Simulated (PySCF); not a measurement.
The numbers are results of PySCF with PBE0-D4/def2-TZVP // PBE0-D4/def2-SVP, not measurements. Isolated molecules, 0 K electronic values unless said otherwise. One relaxed conformer stands for a flexible species; it need not be the lowest. Delta-SCF ions had no search for a lower state. Excitations are Tamm–Dancoff values on a coarser integration grid. The basis has no diffuse functions, so Rydberg states are missing or too high.

Reference species (SMILES): `[CH2]([Sn]([CH2]C)([CH2]C)[CH2]C)C` (neutral, multiplicity 1).

```json
{
  "HOMO–LUMO gap": "7.63 eV",
  "brightest of the four lowest singlets (TDA)": "6.59 eV",
  "vertical ionisation energy (Delta-SCF)": "8.58 eV"
}
```

Changed species: `C[CH2][Sn]([O]C)([O]C)[O]C` (1 of 4 OCH3 replaced by C2H5; the reference has 4 of 4 OCH3 replaced by C2H5).

What does the change do to the HOMO–LUMO gap, brightest of the four lowest singlets (TDA) and vertical ionisation energy (Delta-SCF)?

the HOMO–LUMO gap drops by 0.94 eV, to 6.69 eV; the brightest of the four lowest singlets (TDA) drops by 0.51 eV, to 6.08 eV; the vertical ionisation energy (Delta-SCF) rises by 0.52 eV, to 9.10 eV.
